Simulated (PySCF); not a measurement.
Isomers of C4H7NSi. Level of theory: PBE0-D3(BJ)/def2-SVP geometry optimisation, gas phase (PySCF). Energies are electronic, without zero-point or thermal terms, for one conformer each. No frequencies were run at this level. Point groups hold within 0.08 Å.

Question: Order them by energy at this level, lowest first, and give relative energies in kJ/mol.
A. `[CH2:1]=[N:2][SiH2:3][C:4]#[C:5][CH3:6]` with C1–N2–Si3–C4 0°
B. `c1cccn1[SiH3]`
C. `[N:1]#[C:2][SiH2:3][CH:4]1[CH2:5][CH2:6]1` with C2–Si3–C4–C5 38° (cyclopropyl cyanosilane)
D. `[NH2:1][SiH:2]1[CH:3]=[CH:4][CH:5]=[CH:6]1` with H–N1–Si2–C3 166° and -53°
E. `[N:1]#[C:2][CH:3]1[CH2:4][SiH2:5][CH2:6]1` with C2–C3–C4–Si5 148°, C3–C4–Si5–C6 -19°, C4–Si5–C6–C3 19°, C2–C3–C6–Si5 -148°
F. `[CH:1]#[C:2]/[CH:3]=[N:4]\[SiH2:5][CH3:6]` with C3–N4–Si5–C6 119°

Answer: B (0.0), D (33.8), E (108.2), C (112.4), A (195.5), F (224.5).

As drawn, the lowest has an aromatic ring, which the highest lacks; the highest has a C≡C bond, a C=N bond and an Si–C bond, which the lowest lacks. Neighbours about 10 kJ/mol apart or less (N#CC1C[SiH2]C1 and N#C[SiH2]C1CC1) can change places with a better method, another conformer or zero-point energy.

| SMILES | E (Eh) | E rel (kJ/mol) | dipole (D) | point group | A, B, C (MHz) |
| --- | --- | --- | --- | --- | --- |
| [SiH3]n1cccc1 | -500.27476 | 0.0 | 1.41 | – | 8281, 2075, 1693 |
| N[SiH]1C=CC=C1 | -500.26190 | 33.8 | 1.31 | – | 5687, 2495, 1949 |
| N#CC1C[SiH2]C1 | -500.23356 | 108.2 | 3.83 | Cs | 8367, 1708, 1527 |
| N#C[SiH2]C1CC1 | -500.23195 | 112.4 | 3.75 | near Cs | 4404, 2141, 1655 |
| C=N[SiH2]C#CC | -500.20031 | 195.5 | 3.05 | near Cs | 5835, 1389, 1145 |
| C#C/C=N\[SiH2]C | -500.18925 | 224.5 | 1.59 | C1 | 6142, 1494, 1362 |

Cost: 6 timed runs behind this (PBE0-D3(BJ)/def2-SVP geometry optimisation; inputs of 13 atoms) took 27 s to 1.8 min of wall time each (median 65 s), on one thread of Arm Neoverse N1 or Arm Neoverse V2 (where recorded). Some hosts were shared with other jobs, which can slow a run.
